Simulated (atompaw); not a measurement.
# tin: PAW (atompaw) pseudisation with LDA (PW92), scalar-relativistic reference atom.

atompaw 4.2.0.5 input, output lines left out:

```
Sn 50
LDA-PW scalarrelativistic loggrid 1500 logderivrange -3 5 201
5 5 4 0 0 0
5 1 2
0 0 0
c
c
c
c
v
c
c
c
v
c
c
2
2.65 2.40 1.80 2.20
y
3
n
y
2.4
n
y
0.05
y
1
n
custom polynom gramschmidtortho sinc
bessel
2.35
2.35
2.65
2.65
2.30
2.65
```

All-electron outer shells of the reference configuration (LDA (PW92), scalar-relativistic, ld1.x):

```
shell  level (eV)  outermost node (bohr)  outermost maximum (bohr)
   4p      -89.56                   0.41                      0.79
   4d      -25.90                   0.39                      0.88
   5s      -10.81                   0.98                      2.01
   5p       -3.87                   1.09                      2.55
```

Estimate the cutoffs (Ry, on a coarse ladder) from which the occupation-weighted sum of valence levels, in a spherical-Bessel basis at the reference potential, stays within 10 and 1 mRy of its value at 400 Ry.

6 Ry and 10 Ry.

What does a ghost test show?

Ghost state, extra bound levels that the all-electron valence spectrum of the same l lacks: d at -11.5 eV. A true bound ghost makes a file unfit for plane-wave use.

Is the overlap operator S = 1 + Σ q|β⟩⟨β| positive definite (Bessel basis up to 400 Ry)?

Yes: its lowest eigenvalue is 0.06 (s channel).

Which valence shell sets the plane-wave cutoff?

5s: its level needs 10 Ry to come within 1 mRy, against 6 Ry for 5p.

The atompaw run behind this took 4 s (wall time) on one thread (processor not recorded).
